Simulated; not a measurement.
The program was given this input:
Input:
```yaml
crystal:
  periodic: [false, false, false]
  atoms:
    - {symbol: C, position_ang: [1.13950267, -0.25766004, -0.05934421]}
    - {symbol: C, position_ang: [-0.05427237, 0.19202906, 0.63572393]}
    - {symbol: N, position_ang: [-1.10762277, 0.18141600, -0.23928740]}
    - {symbol: H, position_ang: [1.46734572, 0.44032897, -0.78462591]}
    - {symbol: H, position_ang: [1.88206068, -0.29006819, 0.66663048]}
    - {symbol: H, position_ang: [1.08393676, -1.32690146, -0.66893457]}
    - {symbol: H, position_ang: [-0.06581180, 0.98340205, 1.37570656]}
    - {symbol: H, position_ang: [-2.11958623, 0.28080289, 0.27729074]}
    - {symbol: H, position_ang: [-1.30229319, -0.62060797, -0.95914844]}
basis:
  gaussian:
    orbitals: def2-SVP
hamiltonian:
  xc: hf
magnetization: {spin_polarized: true, initial_magnetization: 1}
relax: {}
```

Task: What does this run give for the Mulliken (on the basis functions themselves) charges in atom order, dipole moment, <S^2>, total energy at the end of the optimisation?

Result: 
The Mulliken (on the basis functions themselves) charges in atom order is C1 -0.04, C2 -0.03, N3 -0.31, H4 0.04, H5 0.04, H6 0.02, H7 0.03, H8 0.12, H9 0.12 and the dipole moment is 0.88 D. The <S^2> is 0.760 and the total energy at the end of the optimisation is -133.5360 Eh.
